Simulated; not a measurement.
Consider the hydrogenolysis of a C–F bond: `N=CC(F)[SiH3]` + H₂ → `N=CC[SiH3]` + H–F.

Gas-phase electronic energies from the program, PBE0-D4/def2-TZVP geometries. CCSD(T)/CBS adds triple-zeta CCSD(T) − MP2 to the extrapolated MP2 energy (def2 sets, frozen cores). This one scheme is used for every species. DFT in def2-TZVPP. HSE06 is defined as in plane-wave codes. Each species was taken in one conformer, which may not be the lowest.

| level | ΔE (kJ/mol) | difference from CCSD(T)/CBS |
| --- | --- | --- |
| PBE-D4 | -118.1 | 15.4 |
| B97M-V | -122.8 | 10.7 |
| HSE06-D4 | -128.2 | 5.3 |
| CAM-B3LYP-D4 | -119.2 | 14.3 |
| PBE-QIDH | -136.6 | -3.1 |
| r2SCAN | -118.8 | 14.7 |
| RPA@PBE/def2-TZVPP | -121.9 | 11.6 |
| HF/def2-SVP | -125.6 | 7.9 |
| CCSD(T)/def2-SVP | -119.4 | 14.1 |
| HF/def2-TZVPP | -131.2 | 2.3 |
| CCSD(T)/CBS | -133.5 | 0 |

Largest T1 diagnostic among the species: 0.013.

Leaving LDA and LC-ωPBE aside and taking each functional with its dispersion term where it has one, the values, not all of them listed here, spread over 26.5 kJ/mol, from PBE-QIDH to BLYP-D4. From r2SCAN to r2SCAN0 (25 % exact exchange), in def2-TZVPP and without D4, ΔE moves by −9.4 kJ/mol. At CCSD(T), def2-SVP lies +14.1 kJ/mol from the extrapolated value and def2-TZVPP +2.3 kJ/mol.

CCSD(T)/CBS has its own doubt, a few kJ/mol and more with outer-core shells, so smaller differences from it don't rank the levels.

Wall-clock times of runs on species here (2 to 11 atoms): BLYP-D4/def2-TZVPP single point (4 runs), 0.1 to 2.4 s each; CAM-B3LYP-D4/def2-TZVPP single point (4 runs), 0.1 to 3.6 s each; B97M-V/def2-TZVPP single point (4 runs), 0.15 to 11 s each; PBE0-D4/def2-TZVP vibrational analysis (4 runs), 0.15 s to 2.5 min each. They ran on 2 to 4 threads of Arm Neoverse V2 (where recorded). Some hosts were shared with other jobs. The program was a development build.
